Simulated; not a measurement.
Ds I, 110 electrons, occupied as [Rn] 5f14 6d9 7s1 (a chosen configuration; the ground configuration is not known). Calculated with a radial shooting solver on a logarithmic mesh with Libxc functionals: Dirac Kohn-Sham, PBEsol, spin-unpolarised, spherical densities, finite nucleus; open shells fill j = l - 1/2 first; Fermi nuclear charge, rms radius 6.05 fm (estimated from 0.836 A^(1/3) + 0.57 fm).

Unscreened Slater integrals over Kohn-Sham orbitals (cm^-1). Large and small components are both included.

integral,value
"F0(6d5/2,6d5/2)",98489
"F2(6d5/2,6d5/2)",50561
"F4(6d5/2,6d5/2)",33207
"F0(6d5/2,6d3/2)",103110
"F2(6d5/2,6d3/2)",52980
"G2(6d5/2,6d3/2)",52657
"G4(6d5/2,6d3/2)",34727
"F0(6d5/2,7s1/2)",83052
"G2(6d5/2,7s1/2)",32118
"F0(6d5/2,6p3/2)",116770
"F2(6d5/2,6p3/2)",55148
"G1(6d5/2,6p3/2)",61889
"G3(6d5/2,6p3/2)",38566
"F0(6d3/2,6d3/2)",108430
"F2(6d3/2,6d3/2)",56337
"F0(6d3/2,7s1/2)",85492
"G2(6d3/2,7s1/2)",28769
"F0(6d3/2,6p3/2)",124710
"F2(6d3/2,6p3/2)",61914
"G1(6d3/2,6p3/2)",73563
"G3(6d3/2,6p3/2)",45808
"F0(7s1/2,7s1/2)",74796
"F0(7s1/2,6p3/2)",91623
"G1(7s1/2,6p3/2)",12522
"F0(6p3/2,6p3/2)",152020
"F2(6p3/2,6p3/2)",83088

Cost: the calculation behind this took 0.19 s on one thread of AMD EPYC 7R43. The host was shared with other jobs, which can slow a run.
